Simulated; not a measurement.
Ideal-gas functions of `F[SiH]1BCO1` at 500 K and 1 bar, from a frequency run at PBE0-D4/def2-TZVP.

Molar mass 89.94 g/mol, point group C1 (symmetry number 1), electronic degeneracy 1, moments of inertia 59.351, 151.231, 174.856 u Å². Harmonic wavenumbers (cm⁻¹, unscaled): 107, 217, 305, 485, 503, 651, 743, 796, 814, 843, 859, 945, 997, 1021, 1177, 1270, 1422, 2230, 2694, 3006, 3042.

Use S(trans) = R[1.5 ln M + 2.5 ln T − 1.1517]; rotational temperatures θ = 24.2544 K / I; S(rot) = R[ln(√π/σ · √(T³/θAθBθC)) + 1.5]; for each mode x = 1.438777 ν̃/T, S = R[x/(eˣ − 1) − ln(1 − e⁻ˣ)] and H = RT x/(eˣ − 1); 1 cm⁻¹ = 0.0119627 kJ/mol; R = 8.31446 J/(mol·K).

Problem. By hand: the entropy, in J/(mol·K).

Solution. Translation 175.7. Rotation: θ = 0.4087, 0.1604, 0.1387 K, giving 114.3. Vibration, mode by mode: 18.14, 12.36, 9.66, 6.19, 5.93, 4.21, 3.42, 3.03, 2.91, 2.73, 2.63, 2.16, 1.92, 1.82, 1.27, 1.03, 0.72, 0.10, 0.03, 0.01, 0.01, in all 80.3. Electronic 0.0. Sum 370.3 J/(mol·K).

Problem. By hand: H − E and G − E in kJ/mol, counted from the electronic energy.

Solution. Zero-point energy ½ × 24127 × 0.0119627 = 144.3; thermal vibration 23.0; translation, rotation and pV give 4 RT = 16.6. H − E = 183.9 kJ/mol, and G − E = 183.9 − 500 × 370.3/1000 = -1.2 kJ/mol.

Vibration gives 22 % of the entropy, 18.1 J/(mol·K) of it from the mode under 150 cm⁻¹: soft modes count most, and the harmonic formula is weakest for them. The sum counts one conformer and one mirror image; others add a mixing term.

Wall times of runs on this molecule (9 atoms): PBE0-D4/def2-TZVP relaxation, 25 s; PBE0-D4/def2-TZVP vibrational analysis, 1.7 min. They ran on 2 threads of Intel Xeon 6975P-C. The hosts were shared with other jobs. The program was a development build.
